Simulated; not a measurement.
The numbers below are computed, except where a source is named.
U, configuration [Rn] 5f3 6d1 7s2 (the NIST ground configuration). Level of theory: scalar-relativistic Kohn-Sham, BLYP, spin-polarised, spherical densities, point nucleus; open shells are filled with parallel spins first (spin-orbit coupling, left out, can overturn this in heavy ions) (a radial shooting solver on a logarithmic mesh with Libxc functionals).

Unscreened Slater integrals over Kohn-Sham orbitals (hartree). They are taken over the spin-up orbitals.

integral,value
"F0(6d,6d)",0.28352
"F2(6d,6d)",0.14385
"F4(6d,6d)",0.093624
"F0(6d,5f)",0.35656
"F2(6d,5f)",0.11745
"F4(6d,5f)",0.063480
"G1(6d,5f)",0.080828
"G3(6d,5f)",0.056436
"G5(6d,5f)",0.041406
"F0(6d,7s)",0.24572
"G2(6d,7s)",0.098331
"F0(6d,6p)",0.34704
"F2(6d,6p)",0.15072
"G1(6d,6p)",0.15481
"G3(6d,6p)",0.096341
"F0(5f,5f)",0.61990
"F2(5f,5f)",0.30046
"F4(5f,5f)",0.19333
"F6(5f,5f)",0.14088
"F0(5f,7s)",0.28291
"G3(5f,7s)",0.021046
"F0(5f,6p)",0.53684
"F2(5f,6p)",0.24868
"G2(5f,6p)",0.18246
"G4(5f,6p)",0.13135
"F0(7s,7s)",0.22477
"F0(7s,6p)",0.27756
"G1(7s,6p)",0.026247
"F0(6p,6p)",0.49557
"F2(6p,6p)",0.27029

Derived for the open shells (J is the average intra-shell exchange parameter used in DFT+U). 5f: F4/F2 = 0.643, F6/F2 = 0.469, J = (286 F2 + 195 F4 + 250 F6)/6435 = 0.02469 hartree. 6d: Racah B = F2/49 - 5 F4/441 = 0.001874 hartree, C = 35 F4/441 = 0.007430 hartree, C/B = 3.96, F4/F2 = 0.651, J = (F2 + F4)/14 = 0.01696 hartree.

The calculation behind this took 0.39 s of wall time on one thread (processor not recorded).
